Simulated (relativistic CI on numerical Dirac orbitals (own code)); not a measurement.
What each ingredient does to the levels of Ra25+

Base calculation: Dirac-Coulomb-Breit CI, orbitals from a KLI potential per configuration, a model potential for QED, unscaled Slater integrals.

Configuration list (outside the closed core [Kr] 4d10): 4f14.5s2.5p, 4f14.5s.5p2, 4f14.5s2.5d, 4f14.5s.5p.5d, 4f14.5s2.5f, 4f13.5s2.5p2, 4f14.5s.5p.5f, 4f14.5s2.5g, 4f14.5p2.5d, 4f14.5s2.6s, 4f14.5s.5d2, 4f14.5s.5p.5g, 4f14.5s2.6p, 4f13.5s2.5p.5d, 4f14.5p2.6s, 4f14.5s.5p.6s, 4f14.5s.5d.6s, 4f14.5s2.6d, 4f14.5s.5p.6p, 4f14.5p2.5g, 4f14.5p3, 4f13.5p4, 4f14.5p.5d2, 4f14.5d3, 4f14.5d2.5f, 4f13.5p2.5d2, 4f14.5p.5f2, 4f14.5d.5f2, 4f14.5f3, 4f13.5p2.5f2, 4f14.5p2.5f, 4f13.5p3.5f, 4f14.5s.5d.5f. Double excitations out of closed p, d and f shells are left out; levels of such configurations are missing from the list, as are those of other unlisted configurations, and high levels can miss mixing partners. These lack a partner that the ground configuration has and come out too high: 4f13.5s2.5p.5d, 4f14.5s2.5g, 4f14.5s2.6s, 4f14.5s2.6p, 4f14.5s2.6d.

Variants: (1) configuration mixing switched off; (2) Breit term removed. Shifts of the energy above 4f14.5s2.5p 2P°_1/2, in cm⁻¹, for the lowest level and the first level of each name with at least 55 % of one term (blank where a level changes its place among those of its configuration and J or its character, or is not in the variant):

```
                Level     Base    Δ(1)   Δ(2)
  4f14.5s2.5p 2P°_1/2        0       0      0
  4f14.5s2.5p 2P°_3/2   413766   +3079  +4287
   4f14.5s.5p2 4P_1/2   469118   -6188  -3416
   4f14.5s.5p2 4P_3/2   819380   -7368   +733
   4f14.5s.5p2 2D_5/2   860646    +390   +981
   4f14.5s.5p2 2D_3/2   917180   +8546  +1077
   4f14.5s.5p2 2P_1/2   931115    -178   +825
   4f14.5s2.5d 2D_3/2  1194761    -323  +5960
   4f14.5s.5p2 2S_1/2  1343815    -742  +5102
   4f14.5s.5p2 2P_3/2  1362491   -3473  +5227
4f14.5s.5p.5d 4F°_3/2  1569232   -7900  +2194
4f13.5s2.5p2 2H°_11/2  1585872   -8475  -5602
 4f13.5s2.5p2 2P°_3/2  1585981   -8286  -6060
 4f13.5s2.5p2 2D°_5/2  1592025   -8189  -6075
 4f13.5s2.5p2 2G°_9/2  1604207   -8456  -5790
 4f13.5s2.5p2 4F°_3/2  1623274   -9420  -3541
 4f13.5s2.5p2 2P°_1/2  1647440   -6354  -3276
 4f13.5s2.5p2 2H°_9/2  1653817   -8477  -3287
4f14.5s.5p.5d 4D°_1/2  1666353   -8798  +1990
     4f14.5p3 2D°_5/2  1811879    -653  +2217
     4f14.5p3 2P°_1/2  1829420  +16154  +1546
4f13.5s2.5p2 4G°_11/2  2002279   -6171  -1277
```

At this charge energies of transitions that change n are usually good to better than 1 %, and those within a shell (Δn = 0) to a few per cent.

Ionisation energy from the two ground configurations alone: base 752.396 eV; Breit term removed 753.592 eV. The NIST ASD value (theoretical) is 770 eV. The gap of more than 2 % comes from missing correlation, or from a tabulated value that is itself an estimate.

LS names give the leading component of a level, which can be under half, so a name can repeat, a term be missing and a line seem to break the LS rules.

Time and hardware: 3 timed runs behind this took 4.4 to 5 s of wall time each, on one thread of Intel Xeon 6975P-C (Granite Rapids). The hosts were shared with other jobs, which can slow a run.
